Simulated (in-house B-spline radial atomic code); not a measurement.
**BLYP excitations of Rn6+**

Method: BLYP. Computed with a B-spline radial code for spherical atoms: linear response of the closed shell [Xe] 4f14 5d10 6s2 with the functional's adiabatic kernel; scalar-relativistic (spin-free one-electron X2C), finite nucleus, no spin-orbit coupling, no double excitations, S, P, D and F terms only; shells from n = 4 respond. Only terms of natural parity with L up to 3 were computed.

Spin-orbit coupling is strong here, so these LS terms don't match observed levels.

Command:
```bash
python run_td.py task.json out
```
Settings (radii: box in bohr, nucleus in fm):
```
Z                        86
electrons                80
configuration            [Xe] 4f14 5d10 6s2
hamiltonian              x2c
method                   b88,lyp
box_radius               14.35
rms_radius               5.6915
intervals                69
```

Cost of the run: 4.8 s on 1 thread of Arm Neoverse N1, on a shared host.

The lowest states, in the order of their Tamm-Dancoff energies; the method's threshold (minus the highest occupied level) is 85.06 eV. Labels give the largest channel, * marks a mixed state, and oscillator strengths are full-response dipole values. Semilocal kernels can invert the small singlet-triplet splittings of Rydberg terms. Energies in eV:

```tsv
state	full response	Tamm-Dancoff	oscillator strength
6s → 6p 3P	17.310	17.368	-
6s → 6p 1P	21.084	21.643	1.69
6s → 5f 3F	36.77	36.81	-
6s → 5f 1F	38.29	38.30	-
6s → 6d 3D	?	?	-
6s → 6d 1D	39.96	39.98	-
6s → 7s 3S	43.17	43.17	-
6s → 7s 1S	44.13	44.18	-
5d → 6p 3P	47.71	47.74	-
5d → 6p 3F	47.92	47.94	-
5d → 6p 1F	48.50	48.50	-
5d → 6p 1P	49.65	49.75	1.27
6s → 7p 3P	50.29	50.30	-
6s → 7p 1P	50.76	50.82	0.00914
6s → 6f 3F	?	?	-
6s → 6f 1F	58.28	58.28	-
6s → 7d 3D	59.18	59.18	-
6s → 7d 1D	59.44	59.45	-
6s → 8s 3S	60.56	60.56	-
6s → 8s 1S	60.83	60.84	-
```

Question: Where does 6s → 6d 3D lie?

Answer: At 38.74 eV in full response, 38.76 eV in Tamm-Dancoff.

Question: Where does 6s → 6f 3F lie?

Answer: At 58.12 eV in full response, 58.12 eV in Tamm-Dancoff.

Question: How large is the singlet-triplet splitting of 6s → 6p (P terms) in Tamm-Dancoff?

Answer: 4.27 eV, from the unrounded values.

Question: What polarisabilities and dispersion coefficient does the method give?

Answer: Dipole 4.611 bohr³, quadrupole 7.837 bohr⁵, C6 21.09 hartree·bohr⁶ for two such species.
